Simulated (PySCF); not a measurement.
The neutral methylammonium radical CH$_{3}$NH$_{3}$ (CH$_{6}$N), doublet, at a GFN2-xTB geometry of its parent, the methylammonium cation (a state made from the parent by changing its charge; the spin is typed, not shown lowest).

The PySCF input:
```python
from pyscf import gto, scf, dft

mol = gto.Mole()
mol.atom = '''
    C    -0.77071948    0.11205340   -0.02502897
    N     0.69755629   -0.10141635    0.02265301
    H    -1.22221644   -0.55838622   -0.75295779
    H    -0.98986314    1.13881131   -0.30956972
    H    -1.20846834   -0.08311829    0.95144588
    H     0.91217603   -1.07122392    0.29134982
    H     1.13138247    0.52994390    0.70965040
    H     1.11841225    0.08156726   -0.89831582
'''
mol.basis = '6-31g'
mol.spin = 1
mol.verbose = 4
mol.build()

mf = dft.ROKS(mol)
mf.xc = 'blyp'
mf.kernel()
mf.analyze()
```

What does this run give for the dipole moment and the total energy?


| Quantity | Value |
|---|---|
| dipole moment | 0.86 D |
| total energy | -96.2402 Eh |

These values belong to the state on which the SCF converged, which isn't shown to be the lowest. The unpaired electron of this radical is Rydberg-like, and 6-31G has no diffuse functions to hold it: its level lies above zero, at 0.022 Eh. The dipole moment is thus that of an electron squeezed into a small basis, not a prediction for the real radical.
